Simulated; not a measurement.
Results of a calculation; reference values are marked as such.
Q: Coherent X-ray form factor from a spherical all-electron density. Code: a radial shooting solver on a logarithmic mesh with Libxc functionals. Model: Dirac Kohn-Sham, exchange-only PBE, spin-unpolarised, spherical densities, finite nucleus; Fermi nuclear charge, rms radius of each element as measured or else 0.836 A^(1/3) + 0.57 fm.

sin(theta)/lambda (1/angstrom)  f0 (electrons)
0.05                                    55.938
0.1                                     55.754
0.15                                    55.450
0.2                                     55.027
0.25                                    54.490
0.3                                     53.845
0.4                                     52.253
0.5                                     50.307
0.6                                     48.075
0.8                                     43.043
1                                       37.737
1.25                                    31.459
1.5                                     26.146
2                                       19.026

The species is in the configuration that NIST lists as its ground one. Which atom or ion scatters so?

A: The berkelium ion Bk41+, [Kr] 4d10 4f10. Extrapolating in s^2 from the first two rows gives f0(0) = 56.0, near the electron count 56; among species with that count, the fall with angle is slower the higher Z, and the table is that of Z = 97; from so few rows the species is fixed only to a neighbour or two.

The run behind this took 0.11 s (wall time) on one thread (processor not recorded).
